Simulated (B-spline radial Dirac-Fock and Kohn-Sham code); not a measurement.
These are calculated numbers from a radial finite-basis atomic code; the model is multi-electron Dirac-Fock with separately optimised hole states, Breit and Lamb-shift corrections added in first order. Free neutral atoms.

Question: Order these X-ray lines by photon energy, lowest first.
A. Gd Lℓ
B. In Lγ5
C. Pd Lα2
D. Rb Lγ2
E. Cm Mζ2
F. I Lγ1

Answer: D (2056.8 eV), E (2718.1 eV), C (2834.2 eV), B (3808.4 eV), F (4802.8 eV), A (5356.6 eV).
